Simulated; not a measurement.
The numbers below are computed, except where a source is named.
Species: Rf. Configuration: [Hg] 5f14 6p5.75 6d2 7s2 7p0.25 (fractional occupations, a model configuration). Level of theory: scalar-relativistic Kohn-Sham, PBE, spin-polarised, spherical densities, point nucleus; open shells are filled with parallel spins first (spin-orbit coupling, left out, can overturn this in heavy ions) (a radial shooting solver on a logarithmic mesh with Libxc functionals).

Radial electron density D(r) = 4 pi r^2 rho(r):

r (bohr),D(r) (e/bohr),spin D(r)
0.001558,70.46,-0.0000264
0.001843,82.39,-0.0000236
0.002163,94.63,-0.0000158
0.002559,108.0,0.00000136
0.003027,121.5,0.0000337
0.003581,134.1,0.0000904
0.004236,145.0,0.000185
0.005011,153.1,0.000338
0.00588,157.3,0.000564
0.006956,157.5,0.000921
0.008228,153.4,0.00145
0.009733,146.5,0.00219
0.01151,139.1,0.00320
0.01362,134.9,0.00450
0.01598,137.4,0.00598
0.01891,148.9,0.00766
0.02237,168.8,0.00932
0.02646,191.7,0.0108
0.0313,208.8,0.0122
0.03673,212.0,0.0140
0.04345,199.9,0.0176
0.05139,180.0,0.0242
0.0608,168.3,0.0337
0.07192,176.0,0.0420
0.08508,197.2,0.0409
0.09984,209.4,0.0251
0.1181,195.5,-0.00148
0.1397,161.8,-0.0159
0.1653,138.6,0.00491
0.1955,143.9,0.0510
0.2313,158.3,0.0737
0.2714,149.6,0.0439
0.321,112.6,0.00181
0.3798,74.91,0.0292
0.4492,59.46,0.120
0.5314,59.58,0.156
0.6236,57.47,0.0713
0.7377,47.42,-0.0407
0.8727,35.07,0.00353
1.032,25.15,0.262
1.221,17.73,0.619
1.445,11.77,0.908
1.695,7.360,1.03
2.005,4.311,0.992
2.372,2.649,0.850
2.806,1.788,0.666
3.319,1.234,0.476
3.927,0.7845,0.308
4.608,0.4463,0.185
5.451,0.2125,0.0997
6.448,0.08856,0.0505
7.628,0.03337,0.0237
9.023,0.01161,0.00987
10.67,0.003641,0.00342
12.53,0.001028,0.00101
14.82,0.0002142,0.000213

D(r) has 5 maxima, at r = 0.00642, 0.0350, 0.101, 0.239, 0.553 bohr, and minima at 0.0141, 0.0623, 0.173, 0.475 bohr, inside which lie 1.81, 10.66, 30.29, 63.09 electrons.

The calculation behind this took 0.6 s (wall time) on one thread of Arm Neoverse N1. The host was shared with other jobs, which can slow a run.
